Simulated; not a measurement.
Reactions of CH3BClFO, SMILES `BC(O)(F)Cl`.

Isolated molecules relaxed with PBE0-D4/def2-TZVP; ΔE leaves out vibrations. CBS: MP2 limit from def2 TZ/QZ plus the TZ coupled-cluster correction, frozen cores. This one scheme is used for every species. Functionals use def2-TZVPP. For Se outer-core shells are correlated without core-valence functions, which leaves a few kJ/mol of doubt a bond. Scalar relativity is left out up to krypton. Each species was taken in one conformer, which may not be the lowest. Close contacts that the SMILES don't draw, and that count in the energies: O···B 1.81 Å in `BC(O)(F)Cl`.

```
                                                       reaction  ωB97X-V (kJ/mol)  ωB97M-V (kJ/mol)  HF/CBS(def2) (kJ/mol)
    `BC(O)(F)Cl` + `CCO[SiH2]Cl` → `B[SiH2]OCC` + `OC(F)(Cl)Cl`               188               196                    179
                      `BC(O)(F)Cl` + `CCN` → `BNCC` + `OC(F)Cl`              -185              -184                   -214
              `BC(O)(F)Cl` + `CC(N)=O` → `BNC(C)=O` + `OC(F)Cl`              -143              -142                   -181
`BC(O)(F)Cl` + `C[Si](F)(F)Cl` → `B[Si](C)(F)Cl` + `OC(F)(F)Cl`               189               200                    174
                        `BC(O)(F)Cl` + H₂O → `OC(O)(F)Cl` + BH₃                12                19                    -30
            `BC(O)(F)Cl` + `CC[SiH3]` → `BCC[SiH3]` + `OC(F)Cl`               -24               -23                    -52
        `BC(O)(F)Cl` + `C1N[SiH2]1` → `BN1C[SiH2]1` + `OC(F)Cl`              -171              -170                   -208
  `BC(O)(F)Cl` + `C1[SiH2][Se]1` → `BC1[SiH2][Se]1` + `OC(F)Cl`               -67               -66                    -92
                    `BC(O)(F)Cl` + `NCCN` → `BNCCN` + `OC(F)Cl`              -190              -190                   -219
```

(1) Give the CCSD(T)/CBS values in the same order. (Estimate.)

Largest T1 diagnostic: 0.015, for `BNC(C)=O`.

## Answers

(1) The program gave: 192, -187, -148, 205, 24, -28, -172, -71, -192 kJ/mol.

Wall times of runs on species here (3 to 14 atoms): PBE0-D4/def2-TZVPP single point (23 runs), 0.2 to 6 s each; wB97X-V/def2-TZVPP single point (23 runs), 0.5 to 15 s each; B97M-V/def2-TZVPP single point (18 runs), 0.55 to 19 s each; PBE0-D4/def2-TZVP relaxation (23 runs), 0.8 to 99 s each; CCSD(T)/def2-TZVPP single point (23 runs), 0.3 s to 6.1 min each; PBE0-D4/def2-TZVP vibrational analysis (18 runs), 0.8 s to 5.1 min each. They ran on 2 to 4 threads of various AMD EPYC, Arm Neoverse and Intel Xeon processors (where recorded). Some hosts were shared, and the program was a development build.
